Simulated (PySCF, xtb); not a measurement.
In(F)2(Cl)(SH2) (ClF2H2InS), SMILES S.[F][In]([F])[Cl] (of its parts, which are bonded in the computed structure), neutral, multiplicity 1.

Harmonic wavenumbers (cm⁻¹) from GFN2-xTB (xtb) at its own minimum, in rising order: 42, 63, 81, 93, 121, 139, 185, 284, 330, 333, 467, 505, 1095, 2376, 2387.

### Question
What does PBE0-D3(BJ)/def2-SVP (PySCF 2.14.0) give at its own minimum? (Estimate from the structure and the level; the computed values follow.)

### Answer
24, 57, 100, 125, 147, 198, 224, 379, 458, 486, 597, 614, 1192, 2668, 2689. Paired by order, the mean absolute difference is 100 cm⁻¹ and the zero-point energies are 12.2 and 14.2 kcal/mol.
